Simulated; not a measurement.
Born–Oppenheimer molecular dynamics of CH3BFO (7 atoms, charge 0, multiplicity 2). It starts from a relaxed structure.

Theory: UKS PBE-D4/6-31G*.

```json
{
 "ensemble": "NVT, Langevin thermostat",
 "time step": "0.5 fs",
 "steps asked": "150",
 "set temperature": "300 K",
 "friction": "0.005 /fs",
 "seed": "571691"
}
```

Frames 2.5 fs apart, positions in Å, forces in eV/Å.

Velocities at 15.0 fs (Å/ps):

```
C -0.83 -2.14 1.48
O -1.19 0.62 -1.29
B 1.52 -2.81 0.99
F -0.66 5.36 1.05
H 9.07 8.35 28.05
H 6.62 -31.49 2.78
H -18.89 -1.84 11.35
```

```xyz
7
Properties=species:S:1:pos:R:3:forces:R:3 time_fs=15.0 energy_less_start_eV=0.067 T=191
C -0.687 0.282 0.482 1.01 0.34 0.58
O 0.029 -0.562 -0.418 0.64 -0.19 -0.16
B 1.358 -0.325 -0.629 -0.62 0.35 0.47
F 2.085 -1.080 -1.427 0.13 -0.37 -0.34
H -0.988 -0.257 1.375 -0.24 -0.72 0.32
H -0.041 1.100 0.878 -0.31 0.04 -0.51
H -1.573 0.629 -0.021 -0.60 0.54 -0.38
7
Properties=species:S:1:pos:R:3:forces:R:3 time_fs=17.5 energy_less_start_eV=0.144 T=128
C -0.688 0.277 0.488 -0.93 -0.89 0.61
O 0.027 -0.561 -0.422 0.33 -0.28 -0.10
B 1.359 -0.330 -0.624 -0.79 0.58 0.71
F 2.084 -1.069 -1.426 0.30 -0.56 -0.55
H -0.969 -0.250 1.444 -0.06 -0.35 -0.84
H -0.034 1.028 0.871 0.50 1.46 -0.07
H -1.627 0.639 -0.003 0.65 0.05 0.25
7
Properties=species:S:1:pos:R:3:forces:R:3 time_fs=20.0 energy_less_start_eV=0.156 T=118
C -0.693 0.268 0.496 -0.65 -0.55 0.73
O 0.026 -0.561 -0.429 -0.05 -0.24 0.02
B 1.355 -0.330 -0.614 -0.60 0.50 0.59
F 2.083 -1.059 -1.426 0.28 -0.49 -0.50
H -0.951 -0.266 1.466 -0.04 -0.19 -1.09
H -0.004 1.019 0.860 0.06 1.14 -0.14
H -1.647 0.650 0.018 1.00 -0.16 0.38
7
Properties=species:S:1:pos:R:3:forces:R:3 time_fs=22.5 energy_less_start_eV=0.089 T=192
C -0.697 0.258 0.506 1.60 0.67 0.75
O 0.025 -0.564 -0.437 -0.36 -0.07 0.16
B 1.350 -0.325 -0.599 -0.18 0.16 0.16
F 2.081 -1.051 -1.429 0.10 -0.20 -0.19
H -0.934 -0.297 1.434 -0.10 -0.31 -0.30
H 0.030 1.074 0.842 -1.07 -0.36 -0.37
H -1.617 0.649 0.059 0.00 0.10 -0.20
7
Properties=species:S:1:pos:R:3:forces:R:3 time_fs=25.0 energy_less_start_eV=0.110 T=198
C -0.693 0.252 0.520 2.40 1.20 -0.31
O 0.023 -0.567 -0.445 -0.56 0.18 0.29
B 1.343 -0.320 -0.582 0.28 -0.22 -0.34
F 2.076 -1.046 -1.433 -0.10 0.12 0.15
H -0.927 -0.337 1.382 -0.20 -0.63 0.89
H 0.011 1.118 0.802 -1.00 -0.88 -0.02
H -1.590 0.658 0.098 -0.82 0.22 -0.67
7
Properties=species:S:1:pos:R:3:forces:R:3 time_fs=27.5 energy_less_start_eV=0.097 T=199
C -0.675 0.251 0.533 -0.05 -0.09 -0.90
O 0.020 -0.570 -0.453 -0.51 0.47 0.41
B 1.339 -0.315 -0.568 0.56 -0.54 -0.73
F 2.070 -1.041 -1.436 -0.22 0.34 0.40
H -0.930 -0.403 1.370 0.07 0.16 0.44
H -0.057 1.122 0.760 0.30 0.03 0.69
H -1.597 0.679 0.110 -0.15 -0.38 -0.31
7
Properties=species:S:1:pos:R:3:forces:R:3 time_fs=30.0 energy_less_start_eV=0.194 T=96
C -0.659 0.247 0.542 -2.15 -1.52 -0.77
O 0.016 -0.571 -0.459 -0.28 0.70 0.54
B 1.336 -0.314 -0.558 0.67 -0.72 -0.95
F 2.064 -1.035 -1.441 -0.25 0.46 0.52
H -0.930 -0.460 1.386 0.38 1.07 -0.41
H -0.108 1.129 0.761 1.11 0.76 0.94
H -1.615 0.667 0.101 0.53 -0.74 0.14
7
Properties=species:S:1:pos:R:3:forces:R:3 time_fs=32.5 energy_less_start_eV=0.107 T=196
C -0.653 0.236 0.545 -1.33 -0.17 -0.50
O 0.009 -0.567 -0.461 0.34 0.68 0.48
B 1.338 -0.316 -0.555 0.36 -0.71 -0.86
F 2.058 -1.028 -1.445 -0.16 0.38 0.42
H -0.907 -0.456 1.383 0.22 0.66 -0.04
H -0.109 1.161 0.819 0.28 -0.50 0.28
H -1.608 0.603 0.088 0.29 -0.34 0.21
7
Properties=species:S:1:pos:R:3:forces:R:3 time_fs=35.0 energy_less_start_eV=0.118 T=200
C -0.655 0.227 0.547 0.20 1.17 -0.53
O 0.005 -0.562 -0.458 0.88 0.54 0.33
B 1.342 -0.322 -0.557 -0.07 -0.49 -0.53
F 2.052 -1.020 -1.449 0.04 0.15 0.15
H -0.864 -0.413 1.375 -0.19 -0.59 1.10
H -0.094 1.165 0.896 -0.38 -1.13 -0.51
H -1.598 0.519 0.090 -0.47 0.35 0.00
7
Properties=species:S:1:pos:R:3:forces:R:3 time_fs=37.5 energy_less_start_eV=0.110 T=195
C -0.653 0.223 0.546 -0.20 -0.21 0.45
O 0.005 -0.554 -0.455 1.05 0.33 0.17
B 1.346 -0.331 -0.560 -0.38 -0.09 -0.04
F 2.046 -1.010 -1.451 0.34 -0.20 -0.28
H -0.826 -0.400 1.425 -0.21 -0.43 0.29
H -0.098 1.101 0.945 -0.06 -0.05 -0.69
H -1.612 0.455 0.095 -0.53 0.64 0.11
7
Properties=species:S:1:pos:R:3:forces:R:3 time_fs=40.0 energy_less_start_eV=0.177 T=120
C -0.654 0.216 0.548 -1.57 -1.75 0.94
O 0.009 -0.546 -0.451 0.68 0.04 0.04
B 1.345 -0.344 -0.565 -0.40 0.42 0.51
F 2.043 -1.001 -1.452 0.59 -0.56 -0.74
H -0.803 -0.404 1.488 -0.15 0.01 -0.86
H -0.098 1.037 0.953 0.52 1.32 -0.36
H -1.653 0.426 0.109 0.32 0.52 0.48
7
Properties=species:S:1:pos:R:3:forces:R:3 time_fs=42.5 energy_less_start_eV=0.142 T=156
C -0.662 0.199 0.555 -0.86 -0.61 1.22
O 0.015 -0.537 -0.447 0.06 -0.30 -0.14
B 1.344 -0.356 -0.569 -0.25 0.83 0.93
F 2.044 -0.996 -1.454 0.74 -0.81 -1.06
H -0.786 -0.403 1.503 -0.15 -0.12 -0.79
H -0.071 1.040 0.936 -0.09 0.67 -0.51
H -1.677 0.427 0.150 0.55 0.34 0.36
```

Of the whole run (75 fs, mean temperature of the second half 185 K): The mean temperature of the second half is 38 % below the set value. A run of 0.075 ps of so small a system gives no equilibrium averages.

Run time: 4.7 min on 1 thread of Arm Neoverse V2 (shared host), peak memory 0.1 GiB.
